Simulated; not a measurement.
A set of 12 reactions (redistribution), with CCSD(T)/CBS values in kJ/mol:

| reaction | ΔE |
| --- | --- |
| `C[Si](O)(Cl)Br` + `C[NH][AlH][SH]` → `C[SiH](Cl)Br` + `C[NH][Al]([OH])[SH]` | -20.4 |
| `[OH][Zr]([OH])([OH])[Cl]` + `C#[C][Hf]([F])([Cl])[Cl]` → `C#[C][Zr]([OH])([OH])[Cl]` + `[OH][Hf]([F])([Cl])[Cl]` | -11.0 |
| `[CH3][Al]([CH3])[OH]` + `OB(O)S` → `[CH3][Al]([OH])[OH]` + `CB(O)S` | -32.2 |
| `C[SiH2]SS` + `[NH2][Ta]([F])(=[S])[Cl]` → `N[SiH2]SS` + `[CH3][Ta]([F])(=[S])[Cl]` | 53.6 |
| `CO[SiH2]S[SiH2]Cl` + `[CH3][GaH][CH2]F` → `F[CH2][GaH][SiH2]Cl` + `CO[SiH2]SC` | 100.8 |
| `[CH3][GeH]([F])[NH]C(C)(C)C` + `F[SiH](F)F` → `[CH3][GeH2][F]` + `CC(C)(C)N[Si](F)(F)F` | -43.9 |
| `[CH3][Ga]([NH2])[NH2]` + `N[SiH2]CCl` → `[CH3][Ga]([NH2])[Cl]` + `NC[SiH2]N` | -69.4 |
| `C=CS[SiH2]N` + `[SiH3]C=[Se]` → `N[SiH2]C=[Se]` + `C=CS[SiH3]` | 5.5 |
| `[OH][Ge]([OH])([OH])[SiH3]` + `F[CH]([SiH3])[GeH3]` → `[OH][Ge]([OH])([SiH3])[GeH3]` + `OC(F)[SiH3]` | 62.4 |
| `N[Si](Cl)(Cl)Cl` + `C[NH][GaH][CH2]F` → `CN[Si](Cl)(Cl)Cl` + `[NH2][GaH][CH2]F` | -3.3 |
| `[SH][InH2]` + `C[Se][AlH2]` → `C[Se][InH2]` + `[AlH2][SH]` | -12.8 |
| `N[SiH](N)O` + `FC[SiH2]CBr` → `N[SiH](O)CBr` + `N[SiH2]CF` | 21.9 |

Program: an electronic-structure code. Geometries: PBE0-D4/def2-TZVP. ΔE: electronic, gas phase. CCSD(T)/CBS is the MP2 limit (def2-TZVPP, def2-QZVPP) plus CCSD(T) − MP2 in def2-TZVPP, frozen cores. This one scheme is used for every species. Functionals use def2-TZVPP. B3LYP here is the variant with VWN-RPA as its local correlation; programs differ in this. def2 core potentials past Kr. For Br, Ga, Ge, Hf, In, Se, Ta, Zr outer-core shells are correlated without core-valence functions, which leaves a few kJ/mol of doubt a bond. Scalar relativity is left out up to krypton. One conformer a species, not always the lowest.

Task: Give the mean, mean absolute and largest difference (level minus CCSD(T)/CBS, kJ/mol) for: PBE-D4, PBE0-D4, B3LYP-D4, ωB97M-V, B2PLYP, PBE, r2SCAN, PBE0, B3LYP, HF/def2-TZVPP, MP2/def2-TZVPP, CCSD(T)/def2-TZVPP, SCS-MP2/def2-QZVPP, CCSD/CBS(def2). (An estimate is asked.)

Result: Computed: 
```csv
level,mean,mean absolute,largest
PBE-D4,-2.4,5.9,-21.8
PBE0-D4,-2.7,5.5,-17.0
B3LYP-D4,-2.6,4.1,-12.8
ωB97M-V,-1.3,3.4,-8.5
B2PLYP,-1.4,2.6,-6.5
PBE,-2.9,6.4,-22.6
r2SCAN,-2.2,4.0,-10.5
PBE0,-3.2,5.8,-17.5
B3LYP,-3.5,5.0,-16.5
HF/def2-TZVPP,-4.0,5.3,-19.4
MP2/def2-TZVPP,1.5,2.7,9.7
CCSD(T)/def2-TZVPP,0.0,1.7,-5.3
SCS-MP2/def2-QZVPP,0.6,1.8,6.3
CCSD/CBS(def2),-0.9,0.9,-3.3
```

The largest T1 diagnostic in the set is 0.020, for `[NH2][Ta]([F])(=[S])[Cl]` (customary mark 0.02).

CCSD(T)/CBS is a level of theory with its own doubt, and the functionals carry their triple-zeta basis error, so these figures describe this set and don't rank the functionals.

Wall times of runs on species here (5 to 22 atoms): PBE-D4/def2-TZVPP single point (48 runs), 1 to 13 s each on 2 to 8 threads, plus one NVIDIA H100 GPU for 5 of the runs; B97M-V/def2-TZVPP single point (37 runs), 2.7 to 33 s each on 2 to 8 threads, plus one NVIDIA H100 GPU for 3 of the runs; MP2/def2-QZVPP single point (44 runs), 4.2 to 56 s each on 2 to 8 threads, plus one NVIDIA H100 GPU for 9 of the runs; PBE0-D4/def2-TZVP vibrational analysis (34 runs), 27 s to 10 min each on 2 to 8 threads, plus one NVIDIA H100 GPU for one of the runs. They ran on various AMD EPYC, Arm Neoverse and Intel Xeon processors (where recorded). Some hosts and some GPUs were shared, and the program was a development build.
